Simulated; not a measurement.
Energy difference R1 → P1 + P2, each structure at its B3LYP-D3(BJ)/def2-TZVP stationary point, reached from a drawn start (curvature not checked).
R1, F5W (SMILES [F][W]([F])([F])([F])[F]) (charge 0, multiplicity 2, Z-matrix in Å and degrees):
```
W
F 1 1.8243
F 1 1.8427 2 126.12
F 1 1.8441 2 125.25 3 -179.99
F 1 1.8974 2 90.01 4 -89.96
F 1 1.8974 2 90.00 5 179.94
```
P1, F4W (SMILES [F][W]([F])([F])[F]) (charge 0, multiplicity 3):
```xyz
5

W     -0.00009    -0.00004     0.10751
F      1.05765     1.02975     1.24669
F      0.88110    -0.90160    -1.29694
F     -0.87685     0.90412    -1.29804
F     -1.06180    -1.03223     1.24078
```
P2: F atom, charge 0, multiplicity 2.

P less R. No zero-point or thermal terms; open shells are unrestricted; no spin–orbit coupling. The spin states of the d-block species are the ones drawn and need not be the lowest.

Frozen-core correlation throughout.

Codes used: unnamed code (Gaussian orbitals). Each number belongs to the level named beside it. Elements past Kr take the def2 small-core potentials, without spin–orbit coupling.

PBE/def2-TZVPP gives 5.571 eV for the reaction energy.

**Question.** Where do these levels fall relative to PBE: r2SCAN/def2-TZVPP, PBE0/def2-TZVPP, wB97M-V/def2-TZVPP, B2PLYP/def2-TZVPP, MP2/def2-QZVPP, CCSD(T)/def2-TZVPP.

**Answer.** r2SCAN/def2-TZVPP -0.183; PBE0/def2-TZVPP -0.472; wB97M-V/def2-TZVPP -0.351; B2PLYP/def2-TZVPP -0.348; MP2/def2-QZVPP 0.007; CCSD(T)/def2-TZVPP -0.499 eV. 1 of 6 lie above PBE; the widest gap is to CCSD(T)/def2-TZVPP.

The program is an electronic-structure code.
